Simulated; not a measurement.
Reactions of CH4GaNO, SMILES `[NH2][GaH][CH]=O`.

Computed with an electronic-structure code on PBE0-D4/def2-TZVP structures; ΔE is electronic, products minus reactants. CCSD(T)/CBS is the MP2 limit (def2-TZVPP, def2-QZVPP) plus CCSD(T) − MP2 in def2-TZVPP, frozen cores. This one scheme is used for every species. DFT in def2-TZVPP. For Ga outer-core shells are correlated without core-valence functions, which leaves a few kJ/mol of doubt a bond. Scalar relativity is left out up to krypton. Each species was taken in one conformer, which may not be the lowest.

| reaction | MP2/CBS(def2) (kJ/mol) | PBE-D4 (kJ/mol) | CCSD(T)/CBS(def2) (kJ/mol) |
| --- | --- | --- | --- |
| `[NH2][GaH][CH]=O` + `NC=O` → `[NH2][GaH2]` + `NC(=O)C=O` | -25 | -22 | -23 |
| `[NH2][GaH][CH]=O` + `O=C[SiH2][SiH2]F` → `[NH2][GaH][SiH2]C=O` + `O=C[SiH2]F` | -32 | -30 | -30 |
| `[NH2][GaH][CH]=O` + `CCSCC` → `[CH3][GaH][CH]=O` + `CCSCN` | 98 | 86 | 95 |
| `[NH2][GaH][CH]=O` + `O[SiH3]` → `[NH2][GaH][O][SiH3]` + `C=O` | -106 | -84 | -102 |
| `[NH2][GaH][CH]=O` + `c1cc[nH]c1` → `O=Cc1ccc[nH]1` + `[NH2][GaH2]` | -61 | -66 | -53 |
| `[NH2][GaH][CH]=O` + `COC(C)(C)C` → `[CH3][GaH][NH2]` + `CC(C)(C)OC=O` | -158 | -148 | -149 |
| `[NH2][GaH][CH]=O` + `C=CCO` → `C=CCOC=O` + `[NH2][GaH2]` | -68 | -72 | -65 |
| `[NH2][GaH][CH]=O` + `CC(F)OCO` → `CC(F)[O][GaH][NH2]` + `O=CCO` | -138 | -123 | -130 |
| `[NH2][GaH][CH]=O` + `CF` → `[NH2][GaH][CH2]F` + `C=O` | 7 | 13 | 8 |

Largest T1 diagnostic: 0.016, for `NC(=O)C=O`.

Wall-clock times of runs on species here: PBE0-D4/def2-TZVP vibrational analysis (18 runs), 4 s to 3.5 min each. They ran on 2 to 4 threads of various AMD EPYC, Arm Neoverse and Intel Xeon processors (where recorded), plus one NVIDIA H100 GPU for 2 of the runs. Some shared hosts and GPUs; development build.
